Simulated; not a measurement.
Harmonic frequencies (cm⁻¹) at PBE0-D4/def2-TZVP from the program: 152, 204, 219, 248, 291, 320, 366, 424, 657, 683, 707, 792, 820, 847, 891, 924, 965, 1273, 1449, 1449, 1573, 1579, 2158, 3042, 3123, 3132, 3608, 3614, 3705, 3714.

Each molecule was computed in one conformer, which needn't be the lowest.

Question: Which molecule is it?
A. `CO[Si](N)(F)Cl`
B. `CN[SiH2]N`
C. `C[SiH](N)N`
D. `C=C[Si](O)(O)F`

Answer: C.

Wall-clock times of runs on species here: PBE0-D4/def2-TZVP vibrational analysis (4 runs), 99 s to 3 min each. They ran on 4 threads of various AMD EPYC and Arm Neoverse processors. Shared hosts; development build.
